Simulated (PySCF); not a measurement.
PySCF input (M06-2X/def2-TZVPD):

```python
from pyscf import gto, scf, dft

mol = gto.M(
    atom='''
    N    -0.99925183   -0.58404635    0.01476071
    N     0.98020722   -0.61545350    0.01558941
    O    -1.20182693    0.54398221   -0.01378481
    O     1.21849096    0.50558016   -0.01277155
    ''',
    basis='def2-tzvpd',
    charge=0,
    spin=2,
    verbose=4,
)

mf = dft.UKS(mol, xc='m062x').density_fit(auxbasis='def2-universal-jkfit')
mf.grids.level = 4
mf.conv_tol = 1e-9
mf.max_cycle = 100
mf.max_memory = 1500
mf.kernel()
if not mf.converged:
    mf = mf.newton()
    mf.kernel(mf.make_rdm1())
for _ in range(2):
    mo, _, stable, _ = mf.stability(return_status=True)
    if stable:
        break
    mf.kernel(mf.make_rdm1(mo, mf.mo_occ))
mf.analyze()
```

Output:

```
PySCF version 2.14.0

[INPUT] verbose = 4
[INPUT] num. atoms = 4
[INPUT] num. electrons = 30
[INPUT] charge = 0
[INPUT] spin (= nelec alpha-beta = 2S) = 2
[INPUT] symmetry False subgroup None
[INPUT] Mole.unit = angstrom
[INPUT] Symbol           X                Y                Z      unit          X                Y                Z       unit  Magmom
[INPUT]  1 N     -0.999251830000  -0.584046350000   0.014760710000 AA   -1.888312288170  -1.103687645552   0.027893699304 Bohr   0.0
[INPUT]  2 N      0.980207220000  -0.615453500000   0.015589410000 AA    1.852323191121  -1.163038557405   0.029459715344 Bohr   0.0
[INPUT]  3 O     -1.201826930000   0.543982210000  -0.013784810000 AA   -2.271123746827   1.027977393536  -0.026049515579 Bohr   0.0
[INPUT]  4 O      1.218490960000   0.505580160000  -0.012771550000 AA    2.302614199658   0.955408036414  -0.024134731686 Bohr   0.0

nuclear repulsion = 102.770897914625
number of shells = 54
number of NR pGTOs = 214
number of NR cGTOs = 154
basis = def2-tzvpd
ecp = {}

******** <class 'pyscf.df.df_jk.DFUKS'> ********
method = DFUKS
initial guess = minao
damping factor = 0
level_shift factor = 0
DIIS = <class 'pyscf.scf.diis.CDIIS'>
diis_start_cycle = 1
diis_space = 8
diis_damp = 0
SCF conv_tol = 1e-09
SCF conv_tol_grad = None
SCF max_cycles = 100
direct_scf = False
number electrons alpha = 16  beta = 14
XC library pyscf.dft.libxc version 7.1.2
    S. Lehtola, C. Steigemann, M. J. T. Oliveira, and M. A. L. Marques,  SoftwareX 7, 1–5 (2018)
XC functionals = m062x
    Y. Zhao and D. G. Truhlar,  Theor. Chem. Acc. 120, 215 (2008)
    Y. Zhao and D. G. Truhlar,  Theor. Chem. Acc. 120, 215 (2008)
radial grids:
    Treutler-Ahlrichs [JCP 102, 346 (1995); DOI:10.1063/1.469408] (M4) radial grids

becke partition: Becke, JCP 88, 2547 (1988); DOI:10.1063/1.454033
pruning grids: <function nwchem_prune>
grids dens level: 4
symmetrized grids: False
atomic radii adjust function: <function treutler_atomic_radii_adjust>
small_rho_cutoff = 0
Set gradient conv threshold to 3.16228e-05
tot grids = 112272
******** <class 'pyscf.df.df.DF'> ********
auxbasis = def2-universal-jkfit
init E= -260.253399238014
  alpha nocc = 16  HOMO = -0.133179295857105  LUMO = -0.0756673318931149
  beta  nocc = 14  HOMO = -0.405987808807936  LUMO = -0.166023946113261

WARN: HOMO -0.133179295857105 >= LUMO -0.166023946113261

[...]
  beta  nocc = 14  HOMO = -0.478411149311164  LUMO = -0.0765446330274255
  HOMO = -0.270090062082  LUMO = -0.0765446330274  gap/eV = 5.26664
Extra cycle  E= -259.774542524646  delta_E= -5.57e-11  |g|= 2.17e-05  |ddm|= 1.94e-05
converged SCF energy = -259.774542524646  <S^2> = 2.009617  2S+1 = 3.0064045
uhf_internal: lowest eigs of H = [0.01271777 0.08973917 0.15234257]
<class 'pyscf.df.df_jk.DFUKS'> wavefunction is stable in the internal stability analysis
**** SCF Summaries ****
Total Energy =                        -259.774542524646222
Nuclear Repulsion Energy =             102.770897914625479
One-electron Energy =                 -557.964889291576128
Two-electron Energy =                  195.419448852304384
Two-electron Coulomb Energy =          226.049457428170797
DFT Exchange-Correlation Energy =      -30.630008575866420
HOMO-LUMO gap [eV] =                     5.266639382408109
**** MO energy ****
                             alpha | beta                alpha | beta
MO #1   energy= -19.794382215909   | -19.7865187216144  occ= 1 | 1
MO #2   energy= -19.7404114494552  | -19.7292138623215  occ= 1 | 1
MO #3   energy= -14.9354647511745  | -14.9279194596392  occ= 1 | 1
MO #4   energy= -14.8804956391289  | -14.8715526843462  occ= 1 | 1
MO #5   energy= -1.41502678839115  | -1.39010570373984  occ= 1 | 1
MO #6   energy= -1.36438966828801  | -1.33344394861067  occ= 1 | 1
MO #7   energy= -0.843018594875666 | -0.798640321903946 occ= 1 | 1
MO #8   energy= -0.775258926829402 | -0.729394211646657 occ= 1 | 1
MO #9   energy= -0.691407679453079 | -0.636468174652311 occ= 1 | 1
MO #10  energy= -0.637198232674801 | -0.604093033010394 occ= 1 | 1
MO #11  energy= -0.61670585656466  | -0.581218005766422 occ= 1 | 1
MO #12  energy= -0.604150528275195 | -0.530728935973831 occ= 1 | 1
MO #13  energy= -0.571468124262931 | -0.52876589958583  occ= 1 | 1
MO #14  energy= -0.518967224044594 | -0.478411149311164 occ= 1 | 1
MO #15  energy= -0.310954220199633 | -0.0765446330274255 occ= 1 | 0
MO #16  energy= -0.27009006208191  | -0.0615830353764901 occ= 1 | 0
MO #17  energy= -0.0762133663889486 | 0.0189701501426745 occ= 0 | 0
MO #18  energy= -0.000422246470023999 | 0.0415935284962106 occ= 0 | 0
MO #19  energy= 0.0421222161804492 | 0.0510030701136373 occ= 0 | 0
MO #20  energy= 0.0519798518398311 | 0.0604409896615833 occ= 0 | 0
MO #21  energy= 0.0634846777645891 | 0.0623947554147487 occ= 0 | 0
MO #22  energy= 0.072719488016966  | 0.0667072886820938 occ= 0 | 0
MO #23  energy= 0.102671280699848  | 0.101860783205275  occ= 0 | 0
MO #24  energy= 0.105018998490084  | 0.103396599561487  occ= 0 | 0
MO #25  energy= 0.112814323441238  | 0.113644967385058  occ= 0 | 0
MO #26  energy= 0.141157182880839  | 0.135050602374575  occ= 0 | 0
MO #27  energy= 0.188452395315149  | 0.18238525062144   occ= 0 | 0
MO #28  energy= 0.226973107266623  | 0.223717331110361  occ= 0 | 0
MO #29  energy= 0.301271208648397  | 0.28587701263048   occ= 0 | 0
MO #30  energy= 0.317465913455358  | 0.298473124402977  occ= 0 | 0
MO #31  energy= 0.331864982112474  | 0.316526134779984  occ= 0 | 0
MO #32  energy= 0.333269603469552  | 0.320257351155584  occ= 0 | 0
MO #33  energy= 0.366404451821826  | 0.352115406513505  occ= 0 | 0
MO #34  energy= 0.375868300343202  | 0.35712149305308   occ= 0 | 0
MO #35  energy= 0.391858844824481  | 0.380952855082598  occ= 0 | 0
MO #36  energy= 0.407337924905539  | 0.396965302704769  occ= 0 | 0
MO #37  energy= 0.4226367299279    | 0.419604526131847  occ= 0 | 0
MO #38  energy= 0.42652655598963   | 0.425814850575071  occ= 0 | 0
MO #39  energy= 0.43403614621844   | 0.426229759022613  occ= 0 | 0
MO #40  energy= 0.436817998059942  | 0.431987883126312  occ= 0 | 0
MO #41  energy= 0.449951132690321  | 0.441007623253574  occ= 0 | 0
MO #42  energy= 0.460568962572067  | 0.448760883681601  occ= 0 | 0
MO #43  energy= 0.475426545650519  | 0.468770266189149  occ= 0 | 0
MO #44  energy= 0.489309861882297  | 0.480281360574167  occ= 0 | 0
MO #45  energy= 0.511033556712929  | 0.489390506405144  occ= 0 | 0
MO #46  energy= 0.535195747459621  | 0.516465355444894  occ= 0 | 0
MO #47  energy= 0.53677591495285   | 0.534750312550993  occ= 0 | 0
MO #48  energy= 0.545737471331422  | 0.542227733381739  occ= 0 | 0
MO #49  energy= 0.597232048841052  | 0.592189358189232  occ= 0 | 0
MO #50  energy= 0.605446074072414  | 0.605149648274583  occ= 0 | 0
MO #51  energy= 0.621639199201838  | 0.612894127715015  occ= 0 | 0
MO #52  energy= 0.680101107520936  | 0.668545081012852  occ= 0 | 0
MO #53  energy= 0.714392492089308  | 0.687997638135323  occ= 0 | 0
MO #54  energy= 0.722555350170403  | 0.725484723042344  occ= 0 | 0
MO #55  energy= 0.738239252270887  | 0.735059360884023  occ= 0 | 0
MO #56  energy= 0.763377189950706  | 0.766027503886043  occ= 0 | 0
MO #57  energy= 0.817693454574658  | 0.816280828323006  occ= 0 | 0
MO #58  energy= 0.830989109392105  | 0.81694204951316   occ= 0 | 0
MO #59  energy= 0.843777216451044  | 0.839121071749891  occ= 0 | 0
MO #60  energy= 0.866275400645971  | 0.86089999524196   occ= 0 | 0
MO #61  energy= 0.918909332758453  | 0.911387329059494  occ= 0 | 0
MO #62  energy= 0.934559125805232  | 0.927662551834602  occ= 0 | 0
MO #63  energy= 0.965118929045687  | 0.964476304706201  occ= 0 | 0
MO #64  energy= 1.0884452056113    | 1.08792672614991   occ= 0 | 0
MO #65  energy= 1.10398341869319   | 1.10548844702753   occ= 0 | 0
MO #66  energy= 1.12154433359475   | 1.13176370046013   occ= 0 | 0
MO #67  energy= 1.20038399012162   | 1.21427918659912   occ= 0 | 0
MO #68  energy= 1.28006203996553   | 1.28757122292399   occ= 0 | 0
MO #69  energy= 1.29798685724272   | 1.29568867456383   occ= 0 | 0
MO #70  energy= 1.32415622207954   | 1.32718315466524   occ= 0 | 0
MO #71  energy= 1.34872147263474   | 1.35770175791178   occ= 0 | 0
MO #72  energy= 1.38661262865176   | 1.4002996849003    occ= 0 | 0
MO #73  energy= 1.49738995113267   | 1.5096198623623    occ= 0 | 0
MO #74  energy= 1.5874804254247    | 1.58982781134579   occ= 0 | 0
MO #75  energy= 1.61645463981758   | 1.62245233023765   occ= 0 | 0
MO #76  energy= 1.74827495258405   | 1.75286680438412   occ= 0 | 0
MO #77  energy= 1.75476955131809   | 1.76451701448423   occ= 0 | 0
MO #78  energy= 1.77870911704814   | 1.78911386641192   occ= 0 | 0
MO #79  energy= 1.81735730780028   | 1.83138976445663   occ= 0 | 0
MO #80  energy= 1.94638172818289   | 1.95823341388881   occ= 0 | 0
MO #81  energy= 1.95331825836913   | 1.96484764557229   occ= 0 | 0
MO #82  energy= 2.00940054812888   | 2.02500414412469   occ= 0 | 0
MO #83  energy= 2.06842565661532   | 2.08185660423705   occ= 0 | 0
MO #84  energy= 2.11528840364551   | 2.12730944123961   occ= 0 | 0
MO #85  energy= 2.17212096629739   | 2.18765681235316   occ= 0 | 0
MO #86  energy= 2.1784469404904    | 2.1960824814173    occ= 0 | 0
MO #87  energy= 2.20376053711625   | 2.22401651595805   occ= 0 | 0
MO #88  energy= 2.29135978212701   | 2.30831784875015   occ= 0 | 0
MO #89  energy= 2.30985136130975   | 2.31824759502157   occ= 0 | 0
MO #90  energy= 2.34883299767772   | 2.34690751829367   occ= 0 | 0
MO #91  energy= 2.41023001495737   | 2.42169959923336   occ= 0 | 0
MO #92  energy= 2.52427581290715   | 2.52872718996016   occ= 0 | 0
MO #93  energy= 2.72558802441196   | 2.73081748437485   occ= 0 | 0
MO #94  energy= 2.86230454752027   | 2.87729219693489   occ= 0 | 0
MO #95  energy= 2.93405338121811   | 2.94887554161459   occ= 0 | 0
MO #96  energy= 3.0303606137854    | 3.05771280512801   occ= 0 | 0
MO #97  energy= 3.04940438202268   | 3.07287811332948   occ= 0 | 0
MO #98  energy= 3.16987416609023   | 3.19040651116858   occ= 0 | 0
MO #99  energy= 3.23869213982689   | 3.24943661527412   occ= 0 | 0
MO #100 energy= 3.33954461607491   | 3.34509715107075   occ= 0 | 0
MO #101 energy= 3.64361233971395   | 3.66735739521064   occ= 0 | 0
MO #102 energy= 3.71842176786484   | 3.73715969030885   occ= 0 | 0
MO #103 energy= 3.75829166038329   | 3.77621816101223   occ= 0 | 0
MO #104 energy= 3.77569324082322   | 3.79787791619105   occ= 0 | 0
[...]
```

This state (charge 0, triplet) is run at the relaxed geometry of the species with charge 0 and multiplicity 1, and is a spin state other than that species' own.
